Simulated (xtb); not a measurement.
xtb input (GFN2-xTB):

```bash
xtb mol.xyz --gfn 2 --sp --chrg 0 --uhf 0
```
mol.xyz:
```
3

K     -0.00000000    -0.00000000    -0.74845923
O      0.00000000     0.00000000     1.47370794
H      0.00000000     0.00000000     2.43106183
```

From its output:

```
[ERROR] Program stopped due to fatal error
-3- Single point calculation terminated
-2- xtb_calculator_singlepoint: Electronic structure method terminated
-1- scf: Self consistent charge iterator did not converge
########################################################################
```

The run did not converge; its last values are not results.
